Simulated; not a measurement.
The numbers below are computed, except where a source is named.
Effect of the nuclear size on the einsteinium ion Es+, [Rn] 5f11 7s1. Level of theory: Dirac Kohn-Sham, BLYP, spin-unpolarised, spherical densities, finite nucleus; open shells are shared between the two j in proportion to 2j + 1; Fermi nuclear charge, rms radius 5.85 fm (a radial shooting solver on a logarithmic mesh with Libxc functionals). The rms radius is varied about that value; shifts are against it.

| rms radius (fm) | total energy shift (eV) | density at nucleus (e/bohr^3) | 1s1/2 shift (meV) | 2s1/2 shift (meV) | 5p1/2 shift (meV) | 6s1/2 shift (meV) | 6p1/2 shift (meV) | 7s1/2 shift (meV) | 7p1/2 (empty) shift (meV) |
|---|---|---|---|---|---|---|---|---|---|
| 5.1718 | -157 | 1.218e+07 | -59500 | -10800 | -17.0 | -37.7 | -1.63 | -3.24 | 0.377 |
| 5.4527 | -93.1 | 1.175e+07 | -35200 | -6410 | -10.0 | -22.3 | -0.966 | -1.92 | 0.223 |
| 5.8505 | 0 | 1.121e+07 | 0.000 | 0.000 | 0.000 | 0.000 | 0.000 | 0.000 | 0.000 |
| 6.0728 | 52.9 | 1.093e+07 | 20000 | 3640 | 5.73 | 12.7 | 0.552 | 1.09 | -0.126 |
| 6.4824 | 152 | 1.045e+07 | 57500 | 10500 | 16.5 | 36.4 | 1.59 | 3.13 | -0.363 |

Slopes of the eigenvalues against <r^2> in GHz/fm^2, as finite differences over the two radii next to the reference (eigenvalue slopes, not the field-shift constants of lines): 1s1/2 1870000, 2s1/2 340000, 5p1/2 534, 6s1/2 1180, 6p1/2 51.4, 7s1/2 102, 7p1/2 (empty) -11.8.

Run times: 5 timed runs behind this needed 0.2 s of wall time each, on one thread of Arm Neoverse V2. The hosts were shared with other jobs, which can slow a run.
